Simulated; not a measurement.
Input file:

```yaml
crystal:
  periodic: [false, false, false]
  atoms:
    - { symbol: Hf, position_ang: [-0.194312, 0.036589, -0.013111] }
    - { symbol: Cl, position_ang: [-0.010978, 0.286141, 2.458709] }
    - { symbol: F, position_ang: [1.43258, 0.240225, -1.009867] }
    - { symbol: O, position_ang: [-1.264639, 1.524966, -0.533027] }
    - { symbol: H, position_ang: [-1.855301, 2.206647, -0.853638] }
    - { symbol: O, position_ang: [-1.151672, -1.554164, -0.50977] }
    - { symbol: H, position_ang: [-1.761967, -2.153695, -0.941989] }
    - { symbol: O, position_ang: [1.64726, -2.289378, 1.328044] }
    - { symbol: H, position_ang: [1.068443, -3.065098, 1.319683] }
    - { symbol: H, position_ang: [1.417786, -1.830834, 2.170567] }
basis:
  gaussian: { orbitals: def2-SVP }
hamiltonian:
  xc: b3lyp
  dispersion: d4
relax:
  f_tol: 0.03
  max_steps: 50
```

Launched with:

```bash
$ dft run input.yaml --threads 4 --pin off --max-ram 5120MiB --backend cpu --events-out ev --progress --plain --runs-dir out
```

Hardware: 4 threads of Arm Neoverse V2, on a shared host.

Roughly how long does this run take, and how much memory?

40 s, with a peak of 0.32 GiB, for 15 ionic steps.
